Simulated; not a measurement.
Relaxation of a periodic cell of 21 atoms, NaH$_{13}$O$_{7}$ (contents 6 H2O + 1 Na + 1 OH, density as packed 1.10 g/cm³ with natural masses), to a largest force component of 0.3 eV/Å in at most 15 steps.

All numbers below come from DFT PBE-D3(BJ), scalar-relativistic, plane waves, PAW. Settings: cutoff 420 eV, k mesh 1x1x1, fermi-dirac smearing 0.05 eV, no spin polarisation.

```xyz
21
Lattice="6.0732 0.0000 0.0000 0.0000 6.0732 0.0000 0.0000 0.0000 6.0732" Properties=species:S:1:pos:R:3:forces:R:3
O 4.838 -0.298 6.035 1.11 0.14 0.21
H 4.448 0.488 5.624 -0.61 -0.35 0.01
H 5.735 -0.019 6.269 0.31 0.03 0.00
O 4.245 1.495 1.814 0.46 -0.19 1.22
H 4.318 2.097 2.570 0.04 0.25 0.27
H 4.607 2.003 1.074 -0.59 0.07 -0.11
O 4.682 3.060 4.985 0.47 -1.27 -0.11
H 5.174 2.868 5.797 0.17 0.35 -0.27
H 4.144 3.832 5.214 -0.84 1.07 0.17
O 2.073 4.373 2.058 0.48 -0.02 0.42
H 1.990 5.109 1.435 0.76 -0.19 -1.05
H 1.773 3.603 1.553 0.16 0.41 -0.48
O 2.661 1.914 5.870 -1.16 0.03 0.38
H 2.963 2.048 4.960 0.37 0.35 0.07
H 1.697 1.862 5.791 -0.15 -0.30 -0.06
O 5.997 4.093 3.230 -0.27 -0.24 -0.38
H 6.141 4.931 2.765 0.15 -0.34 -0.27
H 5.086 3.854 3.005 -0.26 0.45 0.43
Na 1.256 1.339 2.829 0.17 -0.03 0.25
O 2.644 5.119 5.279 -1.10 0.11 -0.33
H 1.667 5.055 5.286 0.33 -0.32 -0.38
```

Task: Where does it end, and by what steps?

Result: The run ended unconverged. Limits of this set-up: coarse k mesh. After 14 steps the energy has fallen by 6.644 eV; Na19 moved furthest, 1.46 Å. Joined: O4–Na19, O10–Na19, O13–Na19, Na19–O20.

```
step  energy less start (eV)  largest force component (eV/Å)  accepted
   0                  0.0000                           1.275       yes
   1                 -1.1602                           0.973       yes
   2                 -2.0559                           1.566       yes
   3                 -2.9880                           2.137       yes
   4                 -3.8268                           1.962       yes
   5                 -4.5368                           1.687       yes
   6                 -5.1509                           0.912       yes
   7                 -5.5747                           0.866       yes
   8                 -5.8431                           0.767       yes
   9                 -6.0472                           0.483       yes
  10                 -6.2178                           0.551       yes
  11                 -6.3679                           0.824       yes
  12                 -6.4853                           0.574       yes
  13                 -6.5804                           0.579       yes
  14                 -6.6440                           0.325       yes
```

```xyz
21
Lattice="6.0732 0.0000 0.0000 0.0000 6.0732 0.0000 0.0000 0.0000 6.0732" Properties=species:S:1:pos:R:3
O 5.057 0.007 6.303
H 4.289 0.079 5.701
H 5.797 0.409 5.812
O 4.537 1.475 2.601
H 5.015 2.311 2.805
H 4.852 1.183 1.709
O 3.810 3.383 5.162
H 4.591 3.682 5.659
H 3.274 4.232 5.030
O 1.918 4.668 1.399
H 2.035 4.974 0.447
H 2.193 3.734 1.385
O 2.066 1.640 6.509
H 2.714 2.241 6.064
H 2.055 0.858 5.875
O 5.990 3.915 3.122
H 6.450 4.334 2.355
H 5.224 4.483 3.315
Na 2.468 0.531 2.716
O 2.290 5.589 4.898
H 1.513 5.094 4.576
```

Run time: 21 s on 1 CPU thread of a shared host.
